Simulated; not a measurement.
All-electron atom: At40+ in [Kr] 4d9. Calculated with a radial shooting solver on a logarithmic mesh with Libxc functionals: scalar-relativistic Kohn-Sham, OLYP, spin-polarised, spherical densities, finite nucleus; open shells are filled with parallel spins first (spin-orbit coupling, left out, can overturn this in heavy ions); Fermi nuclear charge, rms radius 5.5391 fm.

Unscreened Slater integrals over Kohn-Sham orbitals (cm^-1). They are taken over the spin-up orbitals.

| integral | value |
|---|---|
| F0(4d,4d) | 552660 |
| F2(4d,4d) | 281850 |
| F4(4d,4d) | 191950 |
| F0(4d,4p) | 552390 |
| F2(4d,4p) | 283220 |
| G1(4d,4p) | 352480 |
| G3(4d,4p) | 225780 |
| F0(4d,4s) | 564290 |
| G2(4d,4s) | 281870 |
| F0(4p,4p) | 553630 |
| F2(4p,4p) | 288520 |
| F0(4p,4s) | 565280 |
| G1(4p,4s) | 380790 |
| F0(4s,4s) | 578210 |

Derived for the open shells (J is the average intra-shell exchange parameter used in DFT+U). 4d: Racah B = F2/49 - 5 F4/441 = 3576 cm^-1, C = 35 F4/441 = 15230 cm^-1, C/B = 4.26, F4/F2 = 0.681, J = (F2 + F4)/14 = 33840 cm^-1.

Time and hardware: the calculation behind this took 0.19 s of wall time on one thread (processor not recorded).
